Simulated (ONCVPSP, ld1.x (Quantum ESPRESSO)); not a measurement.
**Hardness and transferability of assorted potentials**

Generated with ld1.x 7.5 (TM, RRKJ, ultrasoft, PAW), atompaw 4.2 or ONCVPSP 4.0.1. The cutoff is in Ry: for ld1.x and atompaw files where the sum of valence levels is converged to 10 mRy in a Bessel basis, for ONCV files where the hardest occupied wave has 1 mHa per electron of residual kinetic energy. The error is the largest all-electron minus pseudo excitation energy over each file’s own four to seven test configurations (ionisations up to +4, promotions, holes and added fractions of an electron), all of which were solved. The labels leave out finer settings (local radius, basis sizes, second energies), which also bear on the numbers. Spin-polarised tests are not counted. The rows are a selection from randomly drawn settings: files with unsolved tests, undetermined cutoffs or missed reference levels are left out.

A true bound ghost makes a file unfit for plane-wave use even where its test errors are small: the radial tests pick states by their node count and pass the ghost by.

```tsv
element	potential	cutoff (Ry)	largest error (meV)	bound ghosts
N	ONCV, LDA (Perdew-Wang 92), fully relativistic, rc 1.00/1.45/1.45 (spd), local smoothed, core correction yes, reference 2s2 2p2.5, qcut 5.2/9.8/7.2, projectors 2/2/2	216	+88	none
Ne	TM, LDA (PZ), non-relativistic, rc 0.50/1.40/1.20 (spd), local d, core correction no, reference 2s2 2p6	300	+3267	none
Ta	ONCV, PBE, fully relativistic, rc 1.60/1.50/2.45 (spd), local smoothed, core correction no, reference 5s2 5p6 5d3 6s1, qcut 6.2/4.5/5, projectors 3/2/2	125	+17	none
Pa	ONCV, PBEsol, scalar-relativistic, rc 2.20/2.45/1.40/1.75 (spdf), local smoothed, core correction yes, reference 5d10 5f2 6s2 6p6 6d1 7s1.5 7p0.5, qcut 4.8/5.8/11.9/10.9, projectors 2/2/2/2	86	-47	s, p
Cm	ONCV, PBEsol, non-relativistic, rc 2.70/1.85/2.50/1.20 (spdf), local smoothed, core correction no, reference 5f7 6s2 6p6 6d1 7s2, qcut 3.6/4.8/4.1/14.1, projectors 2/2/2/2	146	+55	s, p
```

Q: Fill in the row for Li: ONCV, PBE, scalar-relativistic, rc 1.15/0.95 (sp), local smoothed, core correction no, reference 1s2 2s1, qcut 11.2/10.1, projectors 2/3.

A: cutoff 84 Ry, largest error +808 meV, bound ghosts: none.

Time and hardware: 6 timed runs behind this took 1.5 to 16 s of wall time each (median 5.1 s), on one thread (processor not recorded).
